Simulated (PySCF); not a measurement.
[PySCF: PBE0/pcSseg-1 with gauge-including orbitals; coordinates at the PBE0-D3(BJ)/def2-SVP level; single conformer; relativity neglected; one averaged value for each set of equivalent atoms; in vacuum]

Scale: $^{1}$H, $^{13}$C against TMS (reference shieldings calculated alike). Carbons bonded to boron are broad in practice. Shifts are as computed. Against solution values, carbons near 30 ppm lie about +2 ppm off and those near 130 ppm about +5 ppm; carbons on Cl a further +5 ppm. Of 1313 compounds with measured shifts, 239 miss one by over three times the rms of a fit or turn the order of signals round; such compounds aren't used in these exercises. Carbons bonded to Cl come out too deshielded.

Task: Order these molecules by the shift of their most deshielded carbon, lowest δ first.
A. CO[C@@H](F)[C@H](F)OC
B. ClB(Cl)C1=CCc2ccccc21
C. CCOCOC(F)F

Result: A (111.0 ppm, sp3 CH bonded to F and O), C (119.1 ppm, sp3 CH bonded to 2 F and O), B (172.9 ppm, alkene CH).

Task: Order these molecules by the shift of their most deshielded carbon-bound hydrogen, lowest δ first.
A. CCOCOC(F)F
B. ClB(Cl)C1=CCc2ccccc21
C. CO[C@@H](F)[C@H](F)OC
D. ClC(Cl)(Cl)C1=C[SiH2]C=C1

Result: C (4.57 ppm, hydrogen on an sp3 CH bonded to F and O), A (6.11 ppm, hydrogen on an sp3 CH bonded to 2 F and O), D (7.48 ppm, hydrogen on an alkene CH), B (8.64 ppm, hydrogen on an aromatic CH).

Task: How many $^{13}$C and $^{1}$H signals does each give (equivalence by symmetry and fast rotation, but not about amide C–N or C=N bonds)? `CCOCOC(F)F`, `CO[C@@H](F)[C@H](F)OC`, `ClC(Cl)(Cl)C1=C[SiH2]C=C1`, `ClB(Cl)C1=CCc2ccccc21`

Result: CCOCOC(F)F: 4 C, 4 H; CO[C@@H](F)[C@H](F)OC: 2 C, 2 H; ClC(Cl)(Cl)C1=C[SiH2]C=C1: 5 C, 4 H; ClB(Cl)C1=CCc2ccccc21: 9 C, 6 H.

Time and hardware: 4 timed runs behind this (PBE0/pcSseg-1 NMR shielding; inputs of 14 to 19 atoms) took 23 to 72 s of wall time each, on one thread of Arm Neoverse V1 or Arm Neoverse V2. The hosts were shared with other jobs, which can slow a run.
